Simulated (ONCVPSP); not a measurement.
**Logarithmic derivatives: Mn (Z = 25), ONCV**

```
Element                 : Mn (Z = 25)
Generator               : ONCVPSP 4.0.1
Type                    : optimised norm-conserving Vanderbilt (ONCV)
Functional              : revPBE
Relativity              : scalar-relativistic
Frozen core             : [Ne]
Valence charge          : 15
Reference configuration : 3s2 3p6 3d5 4s1.5 4p0.5
Partial waves           : 3s+4s: rc 1.25 bohr, ncon 3, nbas 8, qcut 12.2 1/bohr, 3 projectors, debl 2.7 Ha; 3p+4p: rc 1.40 bohr, ncon 3, nbas 7, qcut 8 1/bohr, 2 projectors; 3d: rc 1.15 bohr, ncon 3, nbas 8, qcut 15.2 1/bohr, 2 projectors, debl 1.8 Ha; f scattering state at 0.35 Ha: rc 1.40 bohr, ncon 5, nbas 9, qcut 7 1/bohr, 1 projector
Local potential         : polynomial inside 0.80 bohr (lpopt 1, dvloc0 3 Ha)
Core correction         : Teter function, fcfact 2.9, rcfact 1.7
```

The phase is arctan(r·R′/R) of the radial function R(r), unwrapped; energies in Ha, scanned from -5 to 5 Ha. A pole is an energy at which the radial function vanishes at the test radius. The pseudo phase is shifted by a multiple of π to meet the all-electron one at the reference energy, and phase errors are pseudo minus all-electron; the curves can meet again beyond the range given. Levels narrower than the energy grid can be missing from the lists of poles.

Q: For each channel, where are the poles, and over which energies does the pseudopotential scatter like the atom?

A:

```tsv
channel	radius (bohr)	reference energy (Ha)	poles, all-electron	poles, pseudo	unbroken range about the reference energy with phases within 0.05 rad	phase error 1 Ha above the reference energy (rad)
s	1.27	-0.20	-2.10	-2.10	the whole range	+0.000
p	1.42	-0.06	-1.33	-1.33	the whole range	+0.000
d	1.17	-0.28	1.55	1.55	the whole range	+0.000
f	1.42	0.35	none	none	the whole range	+0.001
```

Note: ghosts flagged at negative energy: p at -1535.9 eV; no localised positive-energy state flagged. A true bound ghost makes a file unfit for plane-wave use.

Phases in the p channel:

```
E (Ha)  all-electron  pseudo
 -4.96         1.184   1.184
 -4.48         1.126   1.126
 -4.00         1.033   1.033
 -3.52         0.856   0.856
 -3.04         0.415   0.415
 -2.56        -0.587  -0.587
 -2.08        -1.239  -1.239
 -1.60        -1.490  -1.489
 -1.12        -1.621  -1.620
 -0.64        -1.712  -1.712
 -0.16        -1.792  -1.792
  0.32        -1.875  -1.875
  0.80        -1.975  -1.975
  1.28        -2.116  -2.116
  1.76        -2.337  -2.336
  2.24        -2.714  -2.710
  2.72        -3.269  -3.259
  3.20        -3.776  -3.764
  3.68        -4.087  -4.077
  4.16        -4.268  -4.259
  4.64        -4.381  -4.372
```

The ONCVPSP run behind this took 6.3 s of wall time on one thread (processor not recorded).
